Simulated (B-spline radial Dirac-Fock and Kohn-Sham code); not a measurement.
**Dipole and non-dipole photoemission parameters of Og 7p1/2**

System: neutral oganesson, [Rn] 5f14 6d10 7s2 7p6 (predicted ground configuration); threshold 17.89 eV (orbital energy of the model). The computed values come from an atomic code on a B-spline grid: Dirac-Hartree-Slater photoionisation with a Latter tail; cross sections with all multipoles, angular parameters from the dipole term and its interference with E2.

Input file task.json (cfg lists n, l and occupation; rrms is the nuclear radius in fm):

```json
{"items": [{
  "Z": 118,
  "q": 0,
  "cfg": [[1, 0, 2], [2, 0, 2], [2, 1, 6], [3, 0, 2], [3, 1, 6], [3, 2, 10], [4, 0, 2], [4, 1, 6], [4, 2, 10], [4, 3, 14], [5, 0, 2], [5, 1, 6], [5, 2, 10], [5, 3, 14], [6, 0, 2], [6, 1, 6], [6, 2, 10], [7, 0, 2], [7, 1, 6]],
  "A": 295,
  "rrms": 6.1352,
  "do": "xps",
  "hv": [86.2, 101.0, 102.0, 103.0, 107.0, 150, 190.0, 200, 274.0, 329.0, 374.0, 593.0, 621.0, 1010.0, 1160.0, 1486.9, 1620.0, 2000, 2460.0, 2640.0, 2860.0, 2984.4, 4360.0, 4920.0, 5414.7, 6000, 6470.0, 12000, 12300.0]
}]}
```

Launch: `python xray2_run.py task.json out`

```
hν (eV)  σ (kb)       β      γ       δ
   86.2     635   1.824  0.144   0.001
    101     433   1.801  0.178   0.002
    102     423   1.799  0.180   0.002
    103     413   1.797  0.182   0.002
    107     377   1.790  0.189   0.002
    150     166   1.701  0.248   0.005
    190    91.8   1.615  0.275   0.009
    200    80.6   1.593  0.279   0.010
    274    35.7   1.431  0.276   0.017
    329       ?       ?      ?       ?
    374    15.6   1.220  0.233   0.027
    593    4.37   0.792  0.118   0.040
    621    3.85   0.742  0.108   0.040
   1010    1.02   0.193  0.188   0.027
   1160   0.715   0.074  0.321   0.013
 1486.9   0.402  -0.003  0.709  -0.027
   1620   0.337   0.023  0.871  -0.043
   2000   0.230   0.204  1.253  -0.079
   2460   0.170   0.496  1.505  -0.104
   2640   0.156   0.607  1.548  -0.109
   2860   0.141   0.731  1.568  -0.113
 2984.4   0.134   0.796  1.566  -0.114
   4360  0.0880   1.274  1.253  -0.104
   4920  0.0772   1.383  1.084  -0.097
 5414.7  0.0695   1.455  0.944  -0.090
   6000  0.0620   1.519  0.793  -0.083
   6470  0.0569   1.559  0.685  -0.078
  12000  0.0254   1.708  0.093  -0.046
  12300  0.0245   1.709  0.085  -0.046
```

Question: Give the values at 329 eV.

Answer: σ = 22.0 kb, β = 1.315, γ = 0.256, δ = 0.022.
